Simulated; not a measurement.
Si(tBu)H3 (C₄H₁₂Si). Total charge 0; singlet. Geometry r2SCAN-D4/def2-SVP, basis def2-TZVP.

| run | HOMO (eV) | LUMO (eV) |
| --- | --- | --- |
| A | -9.23 | 1.49 |
| B | -10.82 | 3.37 |
| C | -6.90 | 0.29 |
| D | -7.88 | 0.62 |
| E | -7.71 | 0.37 |
| F | -6.68 | -0.19 |

B3LYP takes the VWN-RPA correlation. Another isomer (singlet) lies 1.45 eV lower at PBE0-D4/def2-TZVP; other spin states weren't run for this one.

The runs used B3LYP, CAM-B3LYP, HF, PBE, PBE0, r2SCAN. Estimate which is which.

A CAM-B3LYP (range-separated); B HF (100 % exact exchange); C r2SCAN (0 % exact exchange); D PBE0 (25 % exact exchange); E B3LYP (20 % exact exchange); F PBE (0 % exact exchange). Exact exchange lowers occupied and raises empty levels; among semilocal functionals meta-GGAs tend to open the gap a little, and such runs are hard to tell apart. The gap grows from 6.49 eV (PBE) to 14.19 eV (HF).

Run times: 6 timed runs behind this (inputs of 17 atoms) took 1.6 to 3.7 s of wall time each (median 2.6 s), on 4 threads of Arm Neoverse V2. The hosts were shared with other jobs. The program was a development build.
